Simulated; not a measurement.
Reactions of `CC(C)CC(=O)O`.

Computed with an electronic-structure code on PBE0-D4/def2-TZVP structures; ΔE is electronic, products minus reactants. CCSD(T)/CBS is the MP2 limit (def2-TZVPP, def2-QZVPP) plus CCSD(T) − MP2 in def2-TZVPP, frozen cores. This one scheme is used for every species. Functionals use def2-TZVPP. B3LYP here is the variant with VWN-RPA as its local correlation; programs differ in this. def2 core potentials past Kr. For In, Sn outer-core shells are correlated without core-valence functions, which leaves a few kJ/mol of doubt a bond. Each species was taken in one conformer, which may not be the lowest.

| reaction | HF/CBS(def2) (eV) | PBE0-D4 (eV) | B3LYP-D4 (eV) | CCSD(T)/CBS(def2) (eV) |
| --- | --- | --- | --- | --- |
| `CC(C)CC(=O)O` + `N=O` → `CN=O` + `CCCC(=O)O` | -0.22 | -0.17 | -0.19 | -0.09 |
| `CC(C)CC(=O)O` + NH₃ → `CC(C)CN` + `O=CO` | 0.62 | 0.65 | 0.63 | 0.69 |
| `CC(C)CC(=O)O` + `[OH][In]([OH])[O][SiH3]` → `C[O][In]([OH])[O][SiH3]` + `CCCC(=O)O` | 0.56 | 0.68 | 0.60 | 0.73 |
| `CC(C)CC(=O)O` + silanol → `CC(C)O[SiH3]` + acetic acid | 0.17 | 0.29 | 0.22 | 0.35 |
| `CC(C)CC(=O)O` + `NC[SiH2]Cl` → `CNC[SiH2]Cl` + `CCCC(=O)O` | 0.35 | 0.37 | 0.35 | 0.43 |
| `CC(C)CC(=O)O` + `O[SiH2][SiH3]` → `O=C(O)O[SiH2][SiH3]` + `CC(C)C` | -0.28 | -0.21 | -0.21 | -0.12 |
| `CC(C)CC(=O)O` + CH₃SH → `O=C(O)CS` + `CC(C)C` | 0.08 | 0.07 | 0.06 | 0.09 |
| `CC(C)CC(=O)O` + `[CH3][SnH]([NH2])[OH]` → `C[O][SnH]([CH3])[NH2]` + `CCCC(=O)O` | 0.53 | 0.65 | 0.58 | 0.69 |
| `CC(C)CC(=O)O` + `[OH][Sn][Cl]` → `CC(C)[O][Sn][Cl]` + acetic acid | 0.20 | 0.21 | 0.12 | 0.26 |
| `CC(C)CC(=O)O` + `F[SiH3]` → `O=C(O)C[SiH2]F` + propane | -0.41 | -0.43 | -0.42 | -0.37 |

Largest T1 diagnostic: 0.017, for `[OH][Sn][Cl]`.

Wall times of runs on species here (3 to 17 atoms): PBE0-D4/def2-TZVPP single point (26 runs), 0.35 to 12 s each on 2 to 4 threads, plus one NVIDIA H100 GPU for 5 of the runs; PBE0-D4/def2-TZVP vibrational analysis (17 runs), 4.3 s to 4.1 min each on 2 to 4 threads. They ran on various AMD EPYC, Arm Neoverse and Intel Xeon processors (where recorded). Some hosts and some GPUs were shared with other jobs. The program was a development build.
